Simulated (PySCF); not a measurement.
Tc, quartet (typed; the unrestricted solution is spin-contaminated) (another spin typed on purpose, not shown lowest) (core potentials on Tc).

Input for PySCF:
```python
from pyscf import gto, scf, dft

mol = gto.Mole()
mol.atom = '''
    Tc    0.000000    0.000000    0.000000
'''
mol.basis = 'def2-svp'
mol.ecp = {'Tc': 'def2-svp'}
mol.charge = 0
mol.spin = 3
mol.verbose = 4
mol.build()

mf = dft.UKS(mol)
mf.xc = 'lda,vwn'
mf.kernel()
mf.analyze()
```

Task: What does this run give for the number of basis functions, <S^2>, total energy, HOMO energy?

Result: 
The number of basis functions is 31 and the <S^2> is 4.757. The total energy is -80.4616 Eh and the HOMO energy is -3.88 eV.

These values belong to the state on which the SCF converged, which isn't shown to be the lowest.
